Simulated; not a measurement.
Reactions of F$_{2}$GaH$_{2}$N (`[NH2][Ga]([F])[F]`).

Isolated molecules relaxed with PBE0-D4/def2-TZVP; ΔE leaves out vibrations. CBS: MP2 limit from def2 TZ/QZ plus the TZ coupled-cluster correction, frozen cores. This one scheme is used for every species, atoms too. DFT in def2-TZVPP. No spin–orbit coupling; open shells (•) take unrestricted orbitals. Spin–orbit coupling would lower the free atoms: a little for F; clearly for Ga. For Br, Ga, Se, Ti outer-core shells are correlated without core-valence functions, so the limit isn't a true one: a few kJ/mol of doubt a bond, and 10 to 20 or more in all where bonds break to atoms. Scalar relativity is left out up to krypton. One conformer a species, not always the lowest.

| reaction | CCSD(T)/CBS(def2) (kJ/mol) |
| --- | --- |
| `[NH2][Ga]([F])[F]` + HCl → `[NH2][Ga]([F])[Cl]` + H–F | ? |
| `[NH2][Ga]([F])[F]` + `NB(Br)O[SiH3]` → `[NH2][Ga]([F])[O][SiH3]` + `NB(F)Br` | 1 |
| `[NH2][Ga]([F])[F]` + NH₃ → `[NH2][Ga]([NH2])[F]` + H–F | 37 |
| `[NH2][Ga]([F])[F]` → 2 F• + Ga• + 2 H• + N• | 2059 |
| `[NH2][Ga]([F])[F]` + H–F → `[F][Ga]([F])[F]` + NH₃ | -16 |
| `[NH2][Ga]([F])[F]` + H₂S → `[NH2][Ga]([F])[SH]` + H–F | ? |
| `[NH2][Ga]([F])[F]` + `CSC[SeH]` → `C[S][Ga]([F])[F]` + `NC[SeH]` | -1 |
| `[NH2][Ga]([F])[F]` + `[NH2][Ti]([NH2])([F])[F]` → `[NH2][Ga]([NH2])[F]` + `[NH2][Ti]([F])([F])[F]` | -54 |
| `[NH2][Ga]([F])[F]` + `CB(C)C[SiH3]` → `[F][Ga]([F])[SiH3]` + `CB(C)CN` | ? |
| `[NH2][Ga]([F])[F]` + H₂O → `[OH][Ga]([F])[F]` + NH₃ | -4 |

(1) Fill in the missing values. (An estimate is asked.)

Largest T1 diagnostic: 0.024, for `[NH2][Ti]([NH2])([F])[F]`.

Answers

(1) Computed: `[NH2][Ga]([F])[F]` + HCl → `[NH2][Ga]([F])[Cl]` + H–F: -39.0 kJ/mol; `[NH2][Ga]([F])[F]` + H₂S → `[NH2][Ga]([F])[SH]` + H–F: -15.6 kJ/mol; `[NH2][Ga]([F])[F]` + `CB(C)C[SiH3]` → `[F][Ga]([F])[SiH3]` + `CB(C)CN`: +104.0 kJ/mol.

Wall-clock times of runs on species here (2 to 16 atoms): PBE0-D4/def2-TZVPP single point (22 runs), 0.15 to 5 s each on 2 to 4 threads; PBE0-D4/def2-TZVP relaxation (22 runs), 0.6 s to 2.7 min each on 2 to 4 threads; CCSD(T)/def2-TZVPP single point (22 runs), 0.25 s to 19 min each on 2 to 4 threads, plus one NVIDIA H100 GPU for 2 of the runs; PBE0-D4/def2-TZVP vibrational analysis (20 runs), 0.8 s to 4.9 min each on 2 to 4 threads. They ran on various AMD EPYC, Arm Neoverse and Intel Xeon processors (where recorded). Some hosts and some GPUs were shared with other jobs. The program was a development build.
